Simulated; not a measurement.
Reactions of `CO[Si](C)(F)[SeH]`.

Computed with an electronic-structure code on PBE0-D4/def2-TZVP structures; ΔE is electronic, products minus reactants. CCSD(T)/CBS is the MP2 limit (def2-TZVPP, def2-QZVPP) plus CCSD(T) − MP2 in def2-TZVPP, frozen cores. DFT in def2-TZVPP. def2 core potentials past Kr. For Ge, In, Se outer-core shells are correlated without core-valence functions, which leaves a few kJ/mol of doubt a bond. Scalar relativity is left out up to krypton. Each species was taken in one conformer, which may not be the lowest.

```json
{"reaction": "`CO[Si](C)(F)[SeH]` + `C[SiH2]N` → `C[SiH](N)[SeH]` + `CO[SiH](C)F`", "ωB97M-V (kJ/mol)": "-11", "MP2/CBS(def2) (kJ/mol)": "-12", "PBE0-D4 (kJ/mol)": "-11", "CCSD(T)/CBS(def2) (kJ/mol)": "-11"}
{"reaction": "`CO[Si](C)(F)[SeH]` + H₂Se → `[SeH][SeH]` + `CO[SiH](C)F`", "ωB97M-V (kJ/mol)": "63", "MP2/CBS(def2) (kJ/mol)": "70", "PBE0-D4 (kJ/mol)": "62", "CCSD(T)/CBS(def2) (kJ/mol)": "66"}
{"reaction": "`CO[Si](C)(F)[SeH]` + `C=CF` → `C=C(F)[SeH]` + `CO[SiH](C)F`", "ωB97M-V (kJ/mol)": "108", "MP2/CBS(def2) (kJ/mol)": "112", "PBE0-D4 (kJ/mol)": "110", "CCSD(T)/CBS(def2) (kJ/mol)": "111"}
{"reaction": "`CO[Si](C)(F)[SeH]` + `[Cl][GeH2][Cl]` → `[Cl][GeH]([Cl])[SeH]` + `CO[SiH](C)F`", "ωB97M-V (kJ/mol)": "4", "MP2/CBS(def2) (kJ/mol)": "3", "PBE0-D4 (kJ/mol)": "4", "CCSD(T)/CBS(def2) (kJ/mol)": "4"}
{"reaction": "`CO[Si](C)(F)[SeH]` + `SB(Cl)Cl` → `CSB(Cl)Cl` + `CO[SiH](F)[SeH]`", "ωB97M-V (kJ/mol)": "59", "MP2/CBS(def2) (kJ/mol)": "55", "PBE0-D4 (kJ/mol)": "57", "CCSD(T)/CBS(def2) (kJ/mol)": "57"}
{"reaction": "`CO[Si](C)(F)[SeH]` + `C[NH][InH][OH]` → `C[N](C)[InH][OH]` + `CO[SiH](F)[SeH]`", "ωB97M-V (kJ/mol)": "83", "MP2/CBS(def2) (kJ/mol)": "79", "PBE0-D4 (kJ/mol)": "81", "CCSD(T)/CBS(def2) (kJ/mol)": "78"}
{"reaction": "`CO[Si](C)(F)[SeH]` + `C[CH2][AlH2]` → `C[CH2][AlH][SeH]` + `CO[SiH](C)F`", "ωB97M-V (kJ/mol)": "-71", "MP2/CBS(def2) (kJ/mol)": "-74", "PBE0-D4 (kJ/mol)": "-72", "CCSD(T)/CBS(def2) (kJ/mol)": "-74"}
{"reaction": "`CO[Si](C)(F)[SeH]` + `B1O[SiH2]1` → `[SeH][SiH]1BO1` + `CO[SiH](C)F`", "ωB97M-V (kJ/mol)": "-7", "MP2/CBS(def2) (kJ/mol)": "-7", "PBE0-D4 (kJ/mol)": "-8", "CCSD(T)/CBS(def2) (kJ/mol)": "-7"}
```

Largest T1 diagnostic: 0.017, for `B1O[SiH2]1`.

Wall-clock times of runs on species here (3 to 13 atoms): PBE0-D4/def2-TZVPP single point (19 runs), 0.56 to 8 s each on 2 to 4 threads, plus one NVIDIA H100 GPU for 2 of the runs; CCSD(T)/def2-QZVPP single point, 7.5 s on 2 threads; PBE0-D4/def2-TZVP relaxation (19 runs), 3.7 to 66 s each on 2 to 4 threads, plus one NVIDIA H100 GPU for 2 of the runs; PBE0-D4/def2-TZVP vibrational analysis (16 runs), 4.5 s to 2.8 min each on 2 to 4 threads, plus one NVIDIA H100 GPU for one of the runs. They ran on various AMD EPYC, Arm Neoverse and Intel Xeon processors (where recorded). Some hosts and some GPUs were shared, so the times are rough. The program was a development build.
